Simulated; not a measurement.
**Worked example: C4H10O + AlHBr → C4H9O + AlH2Br**

Gas-phase species: C4H10O (diethyl ether) `CCOCC`, singlet; AlHBr `[AlH][Br]`, doublet; C4H9O `[CH2]COCC`, doublet; AlH2Br `[AlH2][Br]`, singlet. A radical takes H: the energy is the difference in strength between the C–H bond broken and the Al–H bond made.

Shapes, held fixed at every level: PBE0-D4/def2-TZVP. Flexible molecules stand in one conformer, not always the lowest. Programs: an electronic-structure code. Electronic energies: no zero-point or thermal term.

At CCSD(T)/def2-TZVPP; 1 Eh = 2625.50 kJ/mol:

```
species   energy (Eh)
 C4H10O   -233.269390
  AlHBr  -2815.315840
  C4H9O   -232.593958
 AlH2Br  -2815.953408
```

Question: Work out ΔE of the reaction at this level.

Answer: 
1. Products less reactants: (-232.593958) + (-2815.953408) − [(-233.269390) + (-2815.315840)] = 0.037864 Eh = +99.4 kJ/mol.

Other levels give +76.9 (HF/def2-TZVPP) to +110.9 kJ/mol (PBE-D4/def2-TZVPP). No measured value is set beside it here. Open shells run unrestricted. Relativity is left out for Br. Outer-core shells of Br are correlated, in sets that cover them unevenly.

Time and hardware: 23 timed runs behind this (inputs of 3 to 15 atoms) took 1.5 s to 2.9 min of wall time each (median 7 s), on 2 to 4 threads of AMD EPYC 7R13 or Intel Xeon 6975P-C (where recorded), plus one NVIDIA H100 GPU for 5 of the runs. Some hosts and some GPUs were shared, so the times are rough. The program was a development build.
